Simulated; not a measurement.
Coupled-cluster diagnostics for the cluster B4F⁻.

Geometry of the singlet (PBE-D4/def2-SVPD):

Cartesian coordinates in Å:
```
B -2.644 1.278 -1.020
B 1.362 -0.651 0.494
B 0.066 -0.023 -0.011
B -1.270 0.591 -0.397
F 2.486 -1.195 0.935
```

Correlated methods freeze 5 core orbitals. Another isomer (singlet) lies 2.32 eV lower at PBE0-D4/def2-TZVPD; other spin states weren't run for this one.

Q: Estimate the CCSD(T) correlation energy, the shares of MP2 and (T), T1 and the reference's ⟨S²⟩ for: charge -1, singlet, own geometry in def2-TZVPPD; and the rough time on 4 threads of Arm Neoverse V1 on a shared host.

A: 
```tsv
state	basis	correlation (eV)	MP2 share (%)	(T) share (%)	T1	⟨S²⟩ (pure)	wall time	remarks
charge -1, singlet, own geometry	def2-TZVPPD	-18.805	91.4	6.4	0.038	0.00 (0.00)	42 s	large T1 (0.038), restricted SCF unstable
```
Customary marks for T1 are 0.02 (closed shells), 0.045 (open shells) and about 0.05 (3d metals). T1 exceeds 0.02 in 1 of 1 rows and 0.045 in 0; the higher it lies, the less the single-reference result can be trusted.
